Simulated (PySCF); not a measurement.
C₆H₁₁As.
Bonds: C1–C2 (triple), C2–C3, C3–C4, C4–As5, As5–C6, As5–C7. Hydrogens: H8 on C1; H9, H10 on C3; H11, H12 on C4; H13, H14, H15 on C6; H16, H17, H18 on C7.

Level: PBE0/pcSseg-1 and PBE0/def2-SVPD in PySCF, non-relativistic, on one gas-phase PBE0-D3(BJ)/def2-SVP geometry that isn't relaxed in the solvent. The solvent is an IEF-PCM continuum (Bondi radii, 1.10 Å for H, scaled by 1.2). The model holds no explicit solvent molecules, cavitation or dispersion. Spin–orbit coupling is left out although an atom past zinc is present.

Gas phase at PBE0/pcSseg-1: HOMO -6.69 eV, LUMO 0.74 eV, dipole 1.14 D.

Problem. What does the continuum do to the energy, the frontier levels and the dipole at PBE0/pcSseg-1 in chloroform and dichloromethane?

Solution. 
| solvent | ε | E(solvent) − E(gas) (kJ/mol) | polarisation term (kJ/mol) | distortion of the solute (kJ/mol) | HOMO (eV) | LUMO (eV) | dipole (D) |
| --- | --- | --- | --- | --- | --- | --- | --- |
| chloroform | 4.711 | -14.51 | -15.69 | 1.18 | -6.64 | 0.79 | 1.42 |
| dichloromethane | 8.93 | -17.45 | -19.16 | 1.71 | -6.64 | 0.79 | 1.49 |

The polarisation term is half the interaction of the solute with the surface charges that it induces; the rest is the cost of distorting the solute's density. The sum is the electrostatic part of solvation alone. From chloroform to dichloromethane the lowering changes by a factor 1.20, Onsager's factor (ε − 1)/(2ε + 1) by 1.18 and ε itself by 1.9.

Problem. Which radius a makes the point-dipole formula ΔE = −[(ε − 1)/(2ε + 1)]·μ²/a³ give the value in dichloromethane, with the gas-phase dipole?

Solution. μ = 0.448 au and |ΔE| = 0.00665 Eh give a = 1.23 Å; the farthest nucleus lies 5.02 Å from the centroid of the nuclei, so such a sphere wouldn't even hold the nuclei. The formula assumes a rigid point dipole at the centre of a sphere.

Problem. Which Hirshfeld charges (PBE0/pcSseg-1) respond most in chloroform (means over atoms taken as equivalent)?

Solution. 
```tsv
atoms	environment	gas (e)	solvent (e)	change
As5	arsenic bonded to 3 C	+0.208	+0.194	-0.014
C1	terminal alkyne carbon	-0.134	-0.146	-0.012
C2	alkyne carbon	-0.041	-0.048	-0.007
H8	alkyne hydrogen	+0.091	+0.097	+0.006
H9/H10	methylene hydrogen	+0.050	+0.054	+0.004
H13 (×6)	methyl hydrogen	+0.038	+0.041	+0.003
H11/H12	methylene hydrogen	+0.035	+0.037	+0.002
C4	chain CH2 carbon	-0.118	-0.117	+0.001
C6/C7	methyl carbon	-0.176	-0.175	+0.001
C3	propargylic carbon	-0.055	-0.056	-0.001
```

Problem. Which Mayer bond orders change most in chloroform?

Solution. 
```csv
bond,length (Å),gas,solvent,change
C1–C2,1.211,2.535,2.512,-0.023
As5–C7,1.966,1.018,1.025,+0.007
As5–C6,1.964,1.028,1.034,+0.006
C1–H8,1.074,1.135,1.141,+0.006
C4–As5,1.977,0.982,0.987,+0.005
C3–H9,1.104,0.903,0.898,-0.005
C3–H10,1.104,0.907,0.904,-0.003
C6–H13,1.100,0.955,0.953,-0.002
```

Problem. How do the nuclear quadrupole coupling constants eQVzz/h respond in chloroform?

Solution. 
```csv
nucleus,Q (barn),gas (MHz),solvent (MHz),η gas,η solvent
75As at As5,0.314,-210.17,-206.24,0.01,0.02
```

Gas phase at PBE0/def2-SVPD: HOMO -6.65 eV, LUMO 0.52 eV, dipole 1.16 D.

Problem. What does the continuum do to the energy, the frontier levels and the dipole at PBE0/def2-SVPD in chloroform?

Solution. 
```csv
solvent,ε,E(solvent) − E(gas) (kJ/mol),polarisation term (kJ/mol),distortion of the solute (kJ/mol),HOMO (eV),LUMO (eV),dipole (D)
chloroform,4.711,-14.27,-15.70,1.43,-6.60,0.59,1.48
```

Problem. How does the static polarisability (PBE0/def2-SVPD, frozen core, with the continuum's full static response) change?

Solution. 
```json
{"medium": "gas", "isotropic (au)": "106.1", "principal values (au)": "86.8, 96.1, 135.4", "⟨r²⟩ of the electrons (bohr²)": "1564.2"}
{"medium": "chloroform", "isotropic (au)": "133.8", "principal values (au)": "114.0, 123.5, 163.9", "⟨r²⟩ of the electrons (bohr²)": "1564.4"}
```

The isotropic value in chloroform is 1.26 times the gas-phase one; no cavity-field correction is applied. ⟨r²⟩ is taken about the centre of nuclear charge.

Shape of the structure used: `[CH:1]#[C:2][CH2:3][CH2:4][As:5]([CH3:6])[CH3:7]`: C2–C3–C4–As5 178°, C3–C4–As5–C6 174°.

Wall time of the runs with 18 atoms in the input: PBE0/pcSseg-1 NMR shielding (3 runs), 59 to 63 s each; TDDFT PBE0/def2-SVPD (2 runs), 96 s to 9.6 min each. They ran on one thread of Arm Neoverse N1. The times give a sense of scale, and aren't a controlled comparison. The hosts were shared with other jobs.
